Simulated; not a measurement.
Results of a calculation; reference values are marked as such.
Question: Species: Fm71+. Configuration: [Ar] 3d10 4s1. Level of theory: scalar-relativistic Kohn-Sham, exchange-only LDA, spin-polarised, spherical densities, point nucleus; open shells are filled with parallel spins first (spin-orbit coupling, left out, can overturn this in heavy ions) (a radial shooting solver on a logarithmic mesh with Libxc functionals). Some entries of the table are withheld. Estimate them.

| orbital | occ. | eigenvalue (eV) | <1/r> (bohr^-1) |
|---|---|---|---|
| 1s up | 1 | -147790.3 | 144.9 |
| 1s down | 1 | -147787.6 | 144.9 |
| 2s up | 1 | -32410.08 | 34.23 |
| 2s down | 1 | -32408.51 | 34.23 |
| 2p up | 3 | -26943.71 | 26.98 |
| 2p down | 3 | -26942.26 | 26.98 |
| 3s up | 1 | -11692.10 | 12.73 |
| 3s down | 1 | -11689.75 | 12.73 |
| 3p up | 3 | -10180.63 | 10.74 |
| 3p down | 3 | -10177.94 | 10.74 |
| 3d up | 5 | -9107.729 | 9.855 |
| 3d down | 5 | -9105.371 | 9.858 |
| 4s up | 1 | -5855.632 | (1) |
| 4s down | 0 | -5839.586 | (2) |

Answer: 
(1) 4s up <1/r> (bohr^-1): 6.276
(2) 4s down <1/r> (bohr^-1): 6.288

The calculation behind this took 0.17 s of wall time on one thread (processor not recorded).
